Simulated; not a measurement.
Reaction (ligand exchange at a B–N bond): `BN(CC)[SiH2]Cl` + `[SiH3][GaH][SH]` → `B[S][GaH][SiH3]` + `CCN[SiH2]Cl`

Isolated molecules relaxed with PBE0-D4/def2-TZVP; ΔE leaves out vibrations. CCSD(T)/CBS is the MP2 limit (def2-TZVPP, def2-QZVPP) plus CCSD(T) − MP2 in def2-TZVPP, frozen cores. Functionals use def2-TZVPP. B3LYP here is the variant with VWN-RPA as its local correlation; programs differ in this. For Ga outer-core shells are correlated without core-valence functions, which leaves a few kJ/mol of doubt a bond. Scalar relativity is left out up to krypton. One conformer a species, not always the lowest.

```json
{"level": "PBE-D4", "ΔE (kJ/mol)": "49.1", "difference from CCSD(T)/CBS": "-5.0"}
{"level": "PBE0-D4", "ΔE (kJ/mol)": "49.2", "difference from CCSD(T)/CBS": "-4.9"}
{"level": "B3LYP-D4", "ΔE (kJ/mol)": "54.3", "difference from CCSD(T)/CBS": "0.2"}
{"level": "PBE", "ΔE (kJ/mol)": "48.2", "difference from CCSD(T)/CBS": "-5.9"}
{"level": "r2SCAN", "ΔE (kJ/mol)": "51.4", "difference from CCSD(T)/CBS": "-2.7"}
{"level": "MP2/def2-TZVPP", "ΔE (kJ/mol)": "54.4", "difference from CCSD(T)/CBS": "0.3"}
{"level": "CCSD/def2-TZVPP", "ΔE (kJ/mol)": "55.9", "difference from CCSD(T)/CBS": "1.8"}
{"level": "SCS-MP2/def2-QZVPP", "ΔE (kJ/mol)": "54.5", "difference from CCSD(T)/CBS": "0.4"}
{"level": "HF/CBS(def2)", "ΔE (kJ/mol)": "53.2", "difference from CCSD(T)/CBS": "-0.9"}
{"level": "CCSD/CBS(def2)", "ΔE (kJ/mol)": "54.2", "difference from CCSD(T)/CBS": "0.1"}
{"level": "CCSD(T)/CBS", "ΔE (kJ/mol)": "54.1", "difference from CCSD(T)/CBS": "0"}
```

Largest T1 diagnostic among the species: 0.014.

CCSD(T)/CBS has its own doubt, a few kJ/mol and more with outer-core shells, so smaller differences from it don't rank the levels.

Wall times of runs on species here (8 to 15 atoms): PBE-D4/def2-TZVPP single point (4 runs), 2.4 to 5.5 s each on 2 to 4 threads, plus one NVIDIA H100 GPU for one of the runs; PBE0-D4/def2-TZVP vibrational analysis (3 runs), 69 s to 3 min each on 2 to 4 threads, plus one NVIDIA H100 GPU for one of the runs. They ran on various AMD EPYC and Intel Xeon processors. The hosts and some GPUs were shared, so the times are rough. The program was a development build.
